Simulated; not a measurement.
The numbers below are computed, except where a source is named.
Species: V III. Configuration: [Ar] 3d2.5 4d0.5 (fractional occupations, a model configuration).

Level of theory: non-relativistic Kohn-Sham, r2SCAN, spin-unpolarised, spherical densities, point nucleus; meta-GGA in the generalised Kohn-Sham scheme (a radial shooting solver on a logarithmic mesh with Libxc functionals).

Energy parts (eV):
total: -25650.883
kinetic: 25629.597
electron-nucleus: -60359.542
Hartree: 10288.798
exchange-correlation: -1209.736

Orbitals (lengths in bohr, moments of r in powers of bohr; r(90%) holds 90 % of the orbital's charge):
| orbital | occ. | eigenvalue (eV) | r(90%) | <r^2> |
|---|---|---|---|---|
| 1s | 2 | -5368.570 | 0.120 | 0.006036 |
| 2s | 2 | -624.8590 | 0.481 | 0.1137 |
| 2p | 6 | -529.1957 | 0.451 | 0.09298 |
| 3s | 2 | -93.0136 | 1.42 | 1.041 |
| 3p | 6 | -66.4821 | 1.55 | 1.192 |
| 3d | 2.5 | -25.3963 | 2.09 | 1.950 |
| 4s | 0 | -18.8721 | 4.12 | 8.950 |
| 4p | 0 | -14.0783 | 4.93 | 12.68 |
| 4d | 0.5 | -8.2268 | 6.99 | 25.95 |
| 4f | 0 | -4.9175 | 9.34 | 46.63 |

The highest occupied level is 4d at -8.227 eV. The configuration is held as typed, so some empty levels lie below it. Virial ratio -V/T = 2.00083. The electron density at the nucleus is 8176 e/bohr^3. Summed over all electrons, <r^2> = 27.89 bohr^2, which gives a Langevin (diamagnetic) susceptibility term of -22.1 x 10^-6 cm^3/mol.

The calculation behind this needed 0.08 s on one thread (processor not recorded).
